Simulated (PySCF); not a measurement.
Level of theory: ωB97X-D3(BJ)/def2-TZVP // PBE0-D3(BJ)/def2-SVP (PySCF). Isolated molecules, 0 K electronic values unless said otherwise. One relaxed conformer stands for a flexible species; it need not be the lowest. Delta-SCF ions had no search for a lower state. Excitations are Tamm–Dancoff values on a coarser integration grid. The basis has no diffuse functions, so Rydberg states are missing or too high.

Reference species (SMILES): `[O]([Ga]([O]C)[O]C)C` (neutral, multiplicity 1).

* **S1 excitation (TDA)**: 6.25 eV
* **HOMO**: -10.34 eV
* **T1 excitation (TDA)**: 5.90 eV
* **vertical ionisation energy (Delta-SCF)**: 10.25 eV

Changed species: `C[CH2][Ga]([CH2]C)[CH2]C` (3 of 3 OCH3 replaced by C2H5; the reference has 0 of 3 OCH3 replaced by C2H5).

**Question.** Give the shifts of the S1 excitation (TDA), HOMO, T1 excitation (TDA) and vertical ionisation energy (Delta-SCF).

**Answer.** the S1 excitation (TDA) falls by 1.04 eV, to 5.21 eV; the HOMO increases by 1.13 eV, to -9.21 eV; the T1 excitation (TDA) falls by 0.94 eV, to 4.96 eV; the vertical ionisation energy (Delta-SCF) drops by 1.31 eV, to 8.94 eV.
